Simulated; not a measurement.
A set of 12 reactions (substitution), with CCSD(T)/CBS values in kJ/mol:

| reaction | ΔE |
| --- | --- |
| `NC#CF` + NH₃ → `NC#CN` + H–F | -91.0 |
| `[CH3][Al]1[CH2][Zn]1` + `C[Se][SiH2]O` → `CO[SiH2][Se]C` + `[CH2]1[AlH][Zn]1` | 98.3 |
| `CC(O)C#N` + `C[SeH]` → `C[Se]C#N` + `CCO` | 12.1 |
| `COB(Cl)OC` + `[OH][Sc]([OH])[OH]` → `C[O][Sc]([OH])[OH]` + `COB(O)Cl` | -2.1 |
| `C[CH2][SnH2][F]` + `CC(C)(C)N` → `CCNC(C)(C)C` + `[F][SnH3]` | 66.1 |
| `CC(C)C` + `C=C[Si](N)(O)Cl` → `C=C[Si](N)(Cl)OC` + `CCC` | 60.2 |
| `COC` + `OBCl` → `COBCl` + CH₃OH | 15.4 |
| `C=C(Cl)[SiH2]S` + `O[SiH3]` → `C=C(Cl)O[SiH3]` + `[SiH3]S` | 70.7 |
| `CC` + `NCS` → `CNCS` + CH₄ | 18.6 |
| `CBOC(C)=O` + `F[Si](F)(S)Cl` → `CS[Si](F)(F)Cl` + `BOC(C)=O` | 62.8 |
| `C[SiH2]C(Cl)Cl` + H–F → `FC(Cl)Cl` + `C[SiH3]` | 82.6 |
| `COC1(O)BC1` + `BSC(O)O` → `BSC(O)OC` + `OC1(O)BC1` | -2.7 |

Isolated molecules relaxed with PBE0-D4/def2-TZVP; ΔE leaves out vibrations. CCSD(T)/CBS is the MP2 limit (def2-TZVPP, def2-QZVPP) plus CCSD(T) − MP2 in def2-TZVPP, frozen cores. This one scheme is used for every species. Functionals use def2-TZVPP. B3LYP here is the variant with VWN-RPA as its local correlation; programs differ in this. def2 core potentials past Kr. For Sc, Se, Sn outer-core shells are correlated without core-valence functions, which leaves a few kJ/mol of doubt a bond. Scalar relativity is left out up to krypton. One conformer a species, not always the lowest.

(1) Give the mean, mean absolute and largest difference (level minus CCSD(T)/CBS, kJ/mol) for: PBE-D4, r2SCAN-D4, PBE0-D4, B3LYP-D4, ωB97X-V, ωB97M-V, r2SCAN, PBE0, B3LYP, MP2/def2-TZVPP, CCSD(T)/def2-TZVPP, MP2/def2-QZVPP, HF/CBS(def2), MP2/CBS(def2). (Estimate.)

The largest T1 diagnostic in the set is 0.020, for `[CH2]1[AlH][Zn]1` (customary mark 0.02).

CCSD(T)/CBS is a level of theory with its own doubt, and the functionals carry their triple-zeta basis error, so these figures describe this set and don't rank the functionals.

Results:

(1) Computed: 
```tsv
level	mean	mean absolute	largest
PBE-D4	-4.6	5.4	-18.9
r2SCAN-D4	-3.3	5.2	-21.7
PBE0-D4	-3.3	4.0	-13.2
B3LYP-D4	-5.2	5.6	-16.5
ωB97X-V	-4.2	6.2	-20.7
ωB97M-V	-2.1	4.5	-15.2
r2SCAN	-3.2	5.4	-24.3
PBE0	-3.2	4.6	-21.7
B3LYP	-5.0	6.5	-31.7
MP2/def2-TZVPP	0.6	2.4	6.1
CCSD(T)/def2-TZVPP	-1.5	2.8	-8.0
MP2/def2-QZVPP	1.5	3.5	8.9
HF/CBS(def2)	-5.3	8.5	-33.5
MP2/CBS(def2)	2.1	4.6	12.2
```

Wall-clock times of runs on species here (2 to 22 atoms): PBE-D4/def2-TZVPP single point (47 runs), 0.2 to 7.5 s each on 2 to 4 threads, plus one NVIDIA H100 GPU for 5 of the runs; B97M-V/def2-TZVPP single point (37 runs), 0.45 to 14 s each on 2 to 4 threads, plus one NVIDIA H100 GPU for one of the runs; MP2/def2-QZVPP single point (37 runs), 3.6 to 42 s each on 2 to 4 threads, plus one NVIDIA H100 GPU for 5 of the runs; PBE0-D4/def2-TZVP vibrational analysis (36 runs), 1.2 s to 5.1 min each on 2 to 4 threads. They ran on various AMD EPYC, Arm Neoverse and Intel Xeon processors (where recorded). Some hosts and some GPUs were shared with other jobs. The program was a development build.
